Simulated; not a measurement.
Someone proposes this structure and relaxes it. Cl2H2O2Ti (intended: SMILES [OH][Ti]([OH])([Cl])[Cl]), all coordinates scaled by 1.20.

```xyz
7

O     -0.6796    -1.6698    -1.0912
Ti    -0.3385     0.3736     0.0360
O      1.8273     0.4033     0.9691
Cl    -0.6036     2.4953    -1.7753
Cl    -2.2390     0.6417     2.0777
H     -0.5192    -2.4995    -0.2559
H      2.5526     0.2554     0.0396
```
Charge 0, spin multiplicity 1.

Problem. Describe the outcome of relaxing it with PBE0/def2-TZVP, restricted.

Solution. After 15 energy evaluations the energy has fallen by 214.7 kcal/mol and the intended bonds are there. Against the start: Newly counted as bonds: O1–H6 (1.19 → 0.96 Å), O3–H7 (1.19 → 0.96 Å). The end point (C2): first-order saddle, 180i cm⁻¹. The lowest imaginary mode moves mainly H6, H7. The symmetry of the start probably held the run here.
Followed downhill from there, the structure relaxes by a further 0.75 kcal/mol and now the bonds are those of the previous point (now against before: sorted bond angles differing by up to 14°; H–O–Ti–O torsions 0/180° against 41/42°). The end point (Cs): minimum.

Final geometry:
Bonds (Å): O1–Ti2 1.769, O1–H6 0.959, Ti2–O3 1.760, Ti2–Cl4 2.200, Ti2–Cl5 2.200, O3–H7 0.958; angles (°): Ti2–O1–H6 133.6, O1–Ti2–O3 109.0, O1–Ti2–Cl4 110.2, O1–Ti2–Cl5 110.2, O3–Ti2–Cl4 109.1, O3–Ti2–Cl5 109.2, Cl4–Ti2–Cl5 109.1, Ti2–O3–H7 142.0.

Bonds are judged by distance (1.2 times the sum of covalent radii, 1.32 for bridging hydrogen, 1.5 where pieces are held stiffly; atoms across a flat four-ring of two O, N, S or halogen bridges, and doubly bridged s-block atoms, are not joined).
